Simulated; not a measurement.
Input (PBE-QIDH/def2-TZVPD):

Input:
```yaml
crystal:
  periodic: [false, false, false]
  atoms:
    - {symbol: C, position_ang: [-1.84654988, 0.17801064, 0.27515393]}
    - {symbol: C, position_ang: [-0.50047735, -0.03177211, -0.19799215]}
    - {symbol: O, position_ang: [-0.20916285, -0.37836689, -1.32634448]}
    - {symbol: O, position_ang: [0.42080695, 0.20361409, 0.76904635]}
    - {symbol: C, position_ang: [1.78530811, 0.01618117, 0.37533574]}
    - {symbol: H, position_ang: [-2.66019230, 0.01830819, -0.41477663]}
    - {symbol: H, position_ang: [-2.03765266, 0.48653027, 1.29178543]}
    - {symbol: H, position_ang: [2.04276713, 0.68685391, -0.44432986]}
    - {symbol: H, position_ang: [2.37891561, 0.24357599, 1.25638025]}
    - {symbol: H, position_ang: [1.95332415, -1.01176415, 0.05434072]}
basis:
  gaussian:
    orbitals: def2-TZVPD
hamiltonian:
  xc: {name: PBE-QIDH}
magnetization: {spin_polarized: true, initial_magnetization: 1}
correlation: {electrons: outside_noble_gas}
```

Output:

```
Functional definition: PBE-QIDH
integrals: 0.60 GiB planned
1585 factors; integrals over basis functions are off by at most 1.2e-3 eV
mean field: 1.89 GiB planned
mean field evaluation 1: about -7265.3299 eV, gradient 3.1e1 eV
mean field evaluation 2: about -7265.4268 eV, gradient 3.1e1 eV
mean field evaluation 4: about -7269.0904 eV, gradient 5.0e0 eV
mean field evaluation 8: about -7269.2247 eV, gradient 7.6e-1 eV
mean field evaluation 16: about -7269.2360 eV, gradient 9.8e-3 eV
mean field -7269.23603384 eV, -267.1394969784 hartree, gradient 8.7e-6 eV, S^2 0.774581; 0 other end points of the search recorded, 0 dependent functions left out
5 core orbitals not correlated
reference -7269.23604890 eV, -267.1394975319 hartree; 15, 14 occupied and 216, 217 virtual orbitals, 1585 factors
second order -28.25998196 eV of doubles, -0.00000000 eV of singles
Total energy: -7278.65604289 eV, -267.4856759258 hartree
```

It need not be the lowest isomer of its formula.
